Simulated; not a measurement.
Spin states of [C3H9OSi]+, started from a rough xTB geometry. Each multiplicity (1, 3) was relaxed separately from this start (or a copy with other small noise):

```xyz
14

C      2.2680    -0.8104     0.0459
C      1.1514    -0.2322    -0.8354
O      0.3295     0.6379     0.0218
Si    -1.0461     1.0410     0.6307
C     -2.6932     0.2898     0.2438
H      2.9569    -1.3680    -0.5453
H      1.8698    -1.4502     0.8029
H      2.8184    -0.0188     0.5307
H      1.5805     0.3880    -1.6061
H      0.5331    -1.0302    -1.2542
H     -0.6353     2.1957     1.4753
H     -2.5903    -0.7899     0.1136
H     -3.4411     0.4705     1.0298
H     -3.1017     0.6768    -0.6536
```

Charge 1. Energies are electronic, without zero-point terms. Only these multiplicities were tried. The multiplicity alone is fixed; the spatial state is the one that the search reached.

Which multiplicity is lowest with PBE/def2-TZVP (unrestricted), and by how much?

Singlet < triplet. The singlet lies lowest; the triplet follows 65.7 kcal/mol above it.

```csv
state,ΔE (kcal/mol),<S²>,point group,bonding,Hessian
singlet,0.0,0.00,C1,same bonds,minimum
triplet,65.7,2.00,C1,same bonds,minimum
```

- singlet: Bond lengths (Å): C1–C2 1.508, C1–H6 1.100, C1–H7 1.098, C1–H8 1.097, C2–O3 1.480, C2–H9 1.098, C2–H10 1.099, O3–Si4 1.581 (the first ones only); angles (°): C2–C1–H6 108.3, C2–C1–H7 111.8, C2–C1–H8 111.3, H6–C1–H7 107.9, H6–C1–H8 108.1, H7–C1–H8 109.4, C1–C2–O3 109.3, C1–C2–H9 112.2 (the first ones only).
- triplet: Distances (Å): C1–C2 1.516, C1–H6 1.098, C1–H7 1.098, C1–H8 1.101, C2–O3 1.408, C2–H9 1.104, C2–H10 1.124, O3–Si4 1.701 (the first ones only); angles (°): C2–C1–H6 108.5, C2–C1–H7 112.3, C2–C1–H8 109.4, H6–C1–H7 108.7, H6–C1–H8 109.2, H7–C1–H8 108.7, C1–C2–O3 112.0, C1–C2–H9 115.1 (the first ones only).
